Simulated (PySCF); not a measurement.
OSe (SMILES O=[Se]), triplet, at a GFN2-xTB geometry; B3LYP/def2-SVPD, IEF-PCM(water) (PySCF).

This input is right and runs as meant.

Here is a job for PySCF.
```python
from pyscf import gto, scf, dft, solvent

mol = gto.Mole()
mol.atom = '''
    O    -0.000000   -0.000000   -1.298509
    Se    0.000000    0.000000    0.305532
'''
mol.basis = 'def2-svpd'
mol.charge = 0
mol.spin = 2
mol.verbose = 4
mol.build()

mf = dft.UKS(mol)
mf.xc = 'b3lyp'
mf = mf.PCM()
mf.with_solvent.method = 'IEF-PCM'
mf.with_solvent.eps = 78.3553
mf.kernel()
```

It converges to -2476.41072 Eh.

Edit:
```diff
 mf = mf.PCM()
-mf.with_solvent.method = 'IEF-PCM'
+mf.with_solvent.method = 'IEFPCM-SMD'
 mf.with_solvent.eps = 78.3553
```

Task: Predict the outcome of the edited job.

Result: The model's name is misspelt. The program stops before any SCF cycle: `RuntimeError: Unknown implicit solvent model: IEFPCM-SMD`.

Edit:
```diff
 mf.with_solvent.method = 'IEF-PCM'
-mf.with_solvent.eps = 78.3553
+mf.with_solvent.eps = 1.78
 mf.kernel()
```

Task: Predict the outcome of the edited job.

Result: The optical dielectric constant of water was typed for the static one. The run ends without an error, but with the wrong result: -2476.40769 Eh against -2476.41072 Eh for the correct input (1.90 kcal/mol).
